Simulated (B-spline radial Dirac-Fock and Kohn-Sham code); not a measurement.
**X-ray scattering factor of Lr²⁵⁺**

System: the Lr²⁵⁺ ion, configuration [Xe] 4f14 5d10.

Input file task.json (cfg lists n, l and occupation; rrms is the nuclear radius in fm):

```json
{"items": [{
  "Z": 103,
  "q": 25,
  "cfg": [[1, 0, 2], [2, 0, 2], [2, 1, 6], [3, 0, 2], [3, 1, 6], [3, 2, 10], [4, 0, 2], [4, 1, 6], [4, 2, 10], [4, 3, 14], [5, 0, 2], [5, 1, 6], [5, 2, 10]],
  "A": 266,
  "rrms": 5.9465,
  "do": ["scatter"],
  "s": [0.0, 0.05, 0.1, 0.15, 0.2, 0.25, 0.3, 0.35, 0.4, 0.45, 0.5, 0.6, 0.7, 0.8, 0.9, 1.0, 1.1, 1.2, 1.4, 1.6, 1.8, 2.0, 2.5, 3.0, 3.5, 4.0, 5.0, 6.0],
  "pz": [0, 0.1, 0.14, 0.2, 0.29, 0.42, 0.6, 0.86, 1.2, 1.7, 2.5, 3.6, 5.1, 7.3, 10.0, 15.0, 21.0, 31.0, 44.0, 63.0, 89.0],
  "hv_scatter": [2000, 8047.8, 10000, 30000, 50000, 200000, 500000, 1000000]
}]}
```

Run with: `python xray_run.py task.json out`

These are calculated numbers from a radial finite-basis atomic code; the model is Dirac-Fock orbitals of the configuration average with a finite nucleus. f₀ is the Fourier transform of the spherical electron density, S the Waller-Hartree incoherent function, and s = sin θ/λ. The electron scattering factor follows from the Mott-Bethe formula f_e = 0.023934 Å⁻¹·(Z − f₀)/s².

```
s (Å⁻¹)      f₀       S  f_e (Å)
      0  78.000   0.000        –
   0.05  77.799   0.163  241.261
    0.1  77.203   0.642   61.742
   0.15  76.230   1.409   28.477
    0.2  74.906   2.421   16.810
   0.25  73.270   3.627   11.385
    0.3  71.365   4.973    8.413
   0.35  69.241   6.408    6.596
    0.4  66.949   7.891    5.393
   0.45  64.541   9.388    4.546
    0.5  62.066  10.877    3.919
    0.6  57.093  13.792    3.052
    0.7  52.330  16.610    2.475
    0.8  47.968  19.345    2.058
    0.9  44.097  22.003    1.740
      1  40.723  24.563    1.491
    1.1  37.797  26.993    1.290
    1.2  35.242  29.263    1.126
    1.4  30.932  33.280    0.880
    1.6  27.310  36.659    0.708
    1.8  24.159  39.571    0.582
      2  21.442  42.181    0.488
    2.5  16.595  47.916    0.331
      3  13.936  52.809    0.237
    3.5  12.248  56.831    0.177
      4  10.779  59.970    0.138
      5   8.091  64.319    0.091
      6   6.235  67.259    0.064
```

f₀ starts at the number of electrons, 78, and has fallen to half at s ≈ 1.06 Å⁻¹. The sum of ⟨r²⟩ over the electrons is 10.92 bohr². For an ion f_e diverges as s goes to zero, because of the net charge.
